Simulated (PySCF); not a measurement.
²⁹Si chemical shifts

PySCF 2.14.0 with density-fitted response routines calculation with coordinates at the GFN2-xTB level and PBE0/pcSseg-1 with gauge-including orbitals; no relativistic terms, a single conformation, one averaged value for each set of equivalent atoms, isolated molecule.

Shieldings were converted by a linear fit to measured shifts: ²⁹Si: δ = 279.94 − 0.822σ (rms 8.9 ppm, 72 shifts, 25.8 ppm with the 6 outliers that the fit left out vs TMS, solution or neat liquid). Occasional misses reach two or three times the rms, and more in compound classes unlike the fitted ones.

(1) Give the ²⁹Si shifts of `C[C@@H](CS)[Si@H](F)C[SiH3]`, `C#C[C@](C)(CC#N)N[SiH3]`, `CC[Si@H](CF)SC[SiH3]`, `CS[Si@@H](F)C[C@H](C)[SiH3]`, `C[C@H](S)C[SiH2][SiH2]CF`.

(2) Order these by ²⁹Si shift, lowest first.
A. CN(C)[C@@H]1C=C[Si@@H]1C#N
B. CN[C@@H]1[SiH2][C@@]12C[C@@H]2C#N
C. CC[C@H](F)[SiH](OC)OC
D. CCc1ccc([SiH3])nn1

## Answers

(1) 
```json
{"compound": "[CH3:1][C@@H:2]([CH2:3][SH:4])[Si@H:5]([F:6])[CH2:7][SiH3:8]", "environment": "Si5: silicon bonded to 2 C, F, H", "δ (ppm)": "12.6"}
{"compound": "[CH3:1][C@@H:2]([CH2:3][SH:4])[Si@H:5]([F:6])[CH2:7][SiH3:8]", "environment": "Si8: silicon bonded to C, 3 H", "δ (ppm)": "-69.7"}
{"compound": "C#C[C@](C)(CC#N)N[SiH3]", "environment": "silicon bonded to N, 3 H", "δ (ppm)": "-61.1"}
{"compound": "[CH3:1][CH2:2][Si@H:3]([CH2:4][F:5])[S:6][CH2:7][SiH3:8]", "environment": "Si3: silicon bonded to 2 C, S, H", "δ (ppm)": "-7.6"}
{"compound": "[CH3:1][CH2:2][Si@H:3]([CH2:4][F:5])[S:6][CH2:7][SiH3:8]", "environment": "Si8: silicon bonded to C, 3 H", "δ (ppm)": "-62.9"}
{"compound": "[CH3:1][S:2][Si@@H:3]([F:4])[CH2:5][C@H:6]([CH3:7])[SiH3:8]", "environment": "Si3: silicon bonded to C, F, S, H", "δ (ppm)": "11.5"}
{"compound": "[CH3:1][S:2][Si@@H:3]([F:4])[CH2:5][C@H:6]([CH3:7])[SiH3:8]", "environment": "Si8: silicon bonded to C, 3 H", "δ (ppm)": "-52.5"}
{"compound": "[CH3:1][C@H:2]([SH:3])[CH2:4][SiH2:5][SiH2:6][CH2:7][F:8]", "environment": "Si5: silicon bonded to C, Si, 2 H", "δ (ppm)": "-72.2"}
{"compound": "[CH3:1][C@H:2]([SH:3])[CH2:4][SiH2:5][SiH2:6][CH2:7][F:8]", "environment": "Si6: silicon bonded to C, Si, 2 H", "δ (ppm)": "-72.3"}
```

(2) B (-116.5 ppm, silicon bonded to 2 C, 2 H, in a 3-membered ring), D (-67.1 ppm, silicon bonded to C, 3 H), A (-47.8 ppm, silicon bonded to 3 C, H, in a 4-membered ring), C (-34.6 ppm, silicon bonded to C, 2 O, H).

Run times: 9 timed runs behind this (PBE0/pcSseg-1 NMR shielding; inputs of 19 to 22 atoms) took 34 s to 2.4 min of wall time each (median 87 s), on one thread of various Arm Neoverse and Intel Xeon processors. The hosts were shared, so the times are rough.
